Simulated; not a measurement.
The structure below was handed to an optimiser as a first guess. [diboron tetrachloride]+ (intended: bonds Cl1–B2, B2–Cl3, B2–B4, B4–Cl5, B4–Cl6), torsions set: Cl1-B2-B4-Cl5 = 180 deg.

```xyz
6

Cl    -1.6919    -1.4133     0.5917
B     -0.8445    -0.0751    -0.0781
Cl    -1.7873     1.0971    -0.9119
B      0.8471     0.0780     0.0770
Cl     1.6942     1.4149    -0.5920
Cl     1.7824    -1.1017     0.9131
```
Charge +1, spin multiplicity 2.

Task: Describe the outcome of relaxing it with PBE/def2-TZVP, unrestricted as run.

Result: After 15 energy evaluations the energy has fallen by 18.8 kcal/mol and the intended bonds are there. The end point (D2d): minimum. The set torsions now read -90°.

Final geometry:
```xyz
6

Cl    -1.6567    -0.5311     1.3742
B     -0.9154    -0.0827    -0.0834
Cl    -1.4508     0.2503    -1.6576
B      0.9154     0.0827     0.0834
Cl     1.3827     1.6537     0.5181
Cl     1.7248    -1.3729    -0.2350
```

At the end point <S²> = 0.75. Bonds are judged by distance (1.2 times the sum of covalent radii, 1.32 for bridging hydrogen, 1.5 where pieces are held stiffly; atoms across a flat four-ring of two O, N, S or halogen bridges, and doubly bridged s-block atoms, are not joined).
